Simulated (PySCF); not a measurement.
Compound: C5H6F2.
Cartesian coordinates in Å at the PBE0-D3(BJ)/def2-SVP level; atoms count from 1:
```xyz
13
C5H6F2 angstrom
C     -1.4604   -0.1284   -0.6559
C     -0.5626   -0.2416    0.5502
F     -1.0082    0.6080    1.5174
F     -0.6485   -1.4962    1.0628
C      0.8588    0.0709    0.2675
C      2.0980   -0.2981    0.1856
C      1.8149    1.1323   -0.1775
H     -2.4931   -0.3382   -0.3442
H     -1.1553   -0.8540   -1.4212
H     -1.4054    0.8861   -1.0718
H      2.8564   -1.0691    0.2889
H      2.0868    1.9386    0.5211
H      1.8395    1.4423   -1.2347
```

The closed-shell ground state was solved at several levels (PySCF, density fitting, gas phase, non-relativistic).

```json
{"level": "PBE0/pcSseg-0", "basis functions": "75", "total energy (Eh)": "-392.4022", "HOMO (eV)": "-7.84", "LUMO (eV)": "-0.46", "gap (eV)": "7.38", "dipole (D)": "2.32"}
{"level": "PBE0/6-311+G(2d,p)", "basis functions": "225", "total energy (Eh)": "-393.4377", "HOMO (eV)": "-7.54", "LUMO (eV)": "-0.49", "gap (eV)": "7.05", "dipole (D)": "2.15"}
{"level": "PBE/pcSseg-1", "basis functions": "149", "total energy (Eh)": "-393.2647", "HOMO (eV)": "-6.37", "LUMO (eV)": "-1.40", "gap (eV)": "4.97", "dipole (D)": "1.89"}
{"level": "OPBE/pcSseg-1", "basis functions": "149", "total energy (Eh)": "-393.5213", "HOMO (eV)": "-6.34", "LUMO (eV)": "-1.27", "gap (eV)": "5.07", "dipole (D)": "1.86"}
{"level": "PBE0/cc-pVDZ", "basis functions": "128", "total energy (Eh)": "-393.3376", "HOMO (eV)": "-7.40", "LUMO (eV)": "-0.12", "gap (eV)": "7.28", "dipole (D)": "1.88"}
{"level": "PBE0/6-31G", "basis functions": "75", "total energy (Eh)": "-393.2096", "HOMO (eV)": "-7.47", "LUMO (eV)": "-0.09", "gap (eV)": "7.38", "dipole (D)": "2.32"}
{"level": "PBE0/def2-SVP", "basis functions": "128", "total energy (Eh)": "-393.0263", "HOMO (eV)": "-7.50", "LUMO (eV)": "-0.23", "gap (eV)": "7.27", "dipole (D)": "1.97"}
{"level": "PBE0/cc-pVTZ", "basis functions": "294", "total energy (Eh)": "-393.4593", "HOMO (eV)": "-7.49", "LUMO (eV)": "-0.31", "gap (eV)": "7.18", "dipole (D)": "1.97"}
{"level": "BLYP/pcSseg-1", "basis functions": "149", "total energy (Eh)": "-393.5997", "HOMO (eV)": "-6.23", "LUMO (eV)": "-1.25", "gap (eV)": "4.98", "dipole (D)": "1.89"}
{"level": "PBE0/aug-cc-pVDZ", "basis functions": "215", "total energy (Eh)": "-393.3666", "HOMO (eV)": "-7.52", "LUMO (eV)": "-0.48", "gap (eV)": "7.04", "dipole (D)": "2.10"}
{"level": "KT2/pcSseg-1", "basis functions": "149", "total energy (Eh)": "-399.7140", "HOMO (eV)": "-6.39", "LUMO (eV)": "-1.39", "gap (eV)": "5.00", "dipole (D)": "1.95"}
{"level": "B97-D/pcSseg-1", "basis functions": "149", "total energy (Eh)": "-393.4547", "HOMO (eV)": "-6.35", "LUMO (eV)": "-1.29", "gap (eV)": "5.06", "dipole (D)": "1.95"}
```

(1) Estimate the row for mPW1PW91/pcSseg-1, a basis of 149 functions; the other rows only guide the guess.

(2) How much does the basis alone move the frontier levels among the 7 PBE0 rows?

(3) How far do the dipole and the HOMO energy spread over the levels?

Answers

(1) Total energy -393.6092 Eh, HOMO -7.60 eV, LUMO -0.36 eV, gap 7.24 eV, dipole 2.10 D.

(2) The HOMO by 0.44 eV and the LUMO by 0.40 eV. By rising basis size (HOMO, LUMO in eV): pcSseg-0 -7.84, -0.46; 6-31G -7.47, -0.09; cc-pVDZ -7.40, -0.12; def2-SVP -7.50, -0.23; aug-cc-pVDZ -7.52, -0.48; 6-311+G(2d,p) -7.54, -0.49; cc-pVTZ -7.49, -0.31.

(3) The dipole runs from 1.86 to 2.32 D (mean 2.03 D) and the HOMO from -7.84 to -6.23 eV.

One conformer stands for the species.

The pairwise dispersion term of B97-D wasn't added to the energies; at a given geometry it leaves orbitals and properties as they are.

Time and hardware: 13 timed runs behind this (inputs of 13 atoms) took 6.7 to 75 s of wall time each (median 18 s), on one thread of Arm Neoverse N1 or Arm Neoverse V2. Of these: PBE0/6-31G NMR shielding, 6.7 s; mPW1PW91/pcSseg-1 NMR shielding, 14 s; PBE/pcSseg-1 NMR shielding, 18 s; KT2/pcSseg-1 NMR shielding, 19 s; PBE0/aug-cc-pVDZ NMR shielding, 48 s; PBE0/cc-pVTZ NMR shielding, 75 s. The times give a sense of scale, and aren't a controlled comparison. The hosts were shared with other jobs.
